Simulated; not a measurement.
The numbers below are computed, except where a source is named.
Task: Valence configurations of Cf (all share [Rn]). Level of theory: Dirac Kohn-Sham, BLYP, spin-unpolarised, spherical densities, point nucleus; open shells are shared between the two j in proportion to 2j + 1 (a radial shooting solver on a logarithmic mesh with Libxc functionals). Order these by energy: 5f9 6d1 7s2; 5f10 7s1 7p1; 5f10 7p2; 5f10 7s2; 5f10 7s1.5 7p0.5; 5f10 6d1 7p1; 5f10 6d1 7s1; 5f9 7s1 7p2; 5f9 7s2 7p1.

Result: From the lowest, in eV above it: 5f10 7s2 0.000; 5f10 7s1.5 7p0.5 1.570; 5f10 6d1 7s1 3.209; 5f10 7s1 7p1 3.241; 5f9 6d1 7s2 4.552; 5f9 7s2 7p1 5.630; 5f10 6d1 7p1 6.366; 5f10 7p2 6.859; 5f9 7s1 7p2 9.869. NIST lists [Rn] 5f10 7s2 as the ground configuration; this level of theory agrees among the configurations tried. The energies are those of spherical spin-averaged densities, not of single terms. No valid solution was reached for [Rn] 5f11 7s1.

Time and hardware: 10 timed runs behind this (1 unconverged or failed) lasted 0.21 to 2.2 s of wall time each (median 0.23 s), on one thread (processor not recorded).
